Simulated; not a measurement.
Total energies of C18H28N⁺, a doped nanocrystal cut from the lattice of diamond (N on an inner site) from the program at PBE-D4/def2-TZVP, gas phase (1 Eh = 27.2114 eV = 2625.5 kJ/mol). The reference geometry is relaxed at PBE-D4/def2-SVP.

```xyz
47

C    -1.142   -0.942    0.479
C     1.084   -1.482   -2.375
C    -0.845   -0.212    2.870
C     1.371   -0.732    0.011
C    -2.474    0.998    1.375
C    -0.235    0.460   -1.467
C     0.002    1.210    0.974
C     2.239    0.701   -1.868
C    -0.874   -1.417    1.915
C    -2.493   -0.214    0.427
C    -2.200    0.522    2.815
C     1.338   -1.945   -0.930
C    -0.268   -0.751   -2.410
N    -0.001   -0.001   -0.001
C     2.204   -0.517   -2.812
C     0.273    0.739    2.410
C     2.489    0.224   -0.427
C    -1.347    1.941    0.922
C     0.880    1.420   -1.908
H    -1.144   -1.799   -0.212
H     1.053   -2.361   -3.050
H    -0.640   -0.559    3.903
H     1.535   -1.062    1.049
H    -3.448    1.526    1.326
H    -1.208    0.976   -1.475
H     0.810    1.877    0.633
H     3.042    1.400   -2.175
H    -1.699   -2.108    2.182
H     0.054   -2.019    1.986
H    -3.264   -0.946    0.743
H    -2.767    0.080   -0.606
H    -3.013   -0.153    3.156
H    -2.193    1.388    3.509
H     0.595   -2.701   -0.607
H     2.326   -2.443   -0.846
H    -1.108   -1.436   -2.177
H    -0.476   -0.360   -3.427
H     3.184   -1.038   -2.799
H     2.035   -0.185   -3.858
H     1.274    0.274    2.512
H     0.299    1.647    3.046
H     3.440   -0.343   -0.362
H     2.602    1.076    0.273
H    -1.549    2.367   -0.081
H    -1.267    2.811    1.605
H     0.638    1.738   -2.943
H     0.889    2.350   -1.305
```

```json
{"state": "charge 1 singlet", "geometry": "reference", "energy (Eh)": "-756.64225"}
{"state": "charge 2 doublet", "geometry": "reference", "energy (Eh)": "-756.18790"}
{"state": "charge 2 doublet", "geometry": "relaxed at PBE-D4/def2-SVP", "energy (Eh)": "-756.19258"}
{"state": "charge 0 doublet", "geometry": "reference", "energy (Eh)": "-756.72574"}
```

Single mean-field runs in def2-TZVP are fitted with def2-universal-jkfit.

Work out the vertical ionisation energy to the doublet.

E(charge 2 doublet) − E(charge 1 singlet) = -756.18790 − (-756.64225) = 0.45435 Eh = 12.36 eV. For comparison, −ε of the highest occupied level is 10.32 eV at this level, 2.04 eV less.

Work out the vertical electron affinity, to the doublet.

E(charge 1 singlet) − E(charge 0 doublet) = -756.64225 − (-756.72574) = 0.08349 Eh = 2.27 eV.

Give the fundamental gap IE − EA, the Mulliken electronegativity (IE + EA)/2 and the hardness (IE − EA)/2.

From the values in Eh: IE − EA = 0.45435 − 0.08349 = 0.37086 Eh = 10.09 eV; (IE + EA)/2 = 7.32 eV; (IE − EA)/2 = 5.05 eV. The HOMO–LUMO gap of the same run is 6.58 eV, 3.51 eV smaller than the fundamental gap.

How much does the charge 2 doublet relax, and what is the adiabatic ionisation energy?

Relaxation: -756.18790 − (-756.19258) = 0.00468 Eh = 0.13 eV. Adiabatic ionisation energy: 0.44967 Eh = 12.24 eV, without zero-point energy. 

At PBE-D4/def2-TZVP the gap within one spin of the charge 2 doublet nearly closes, so an electron or hole may be smeared out by delocalisation error.

Time and hardware: 4 timed runs behind this (PBE-D4/def2-TZVP single point; inputs of 47 atoms) took 6.5 to 8.5 s of wall time each, on one NVIDIA H100 GPU, with 2 threads of AMD EPYC 7R13. Launch command: `dft run in.yaml --threads 2 --pin off --events-out ev --progress --plain --max-ram 32768MiB --backend cuda --devices 0, --max-vram 18GiB`. The hosts and some GPUs were shared with other jobs. The program was a development build.
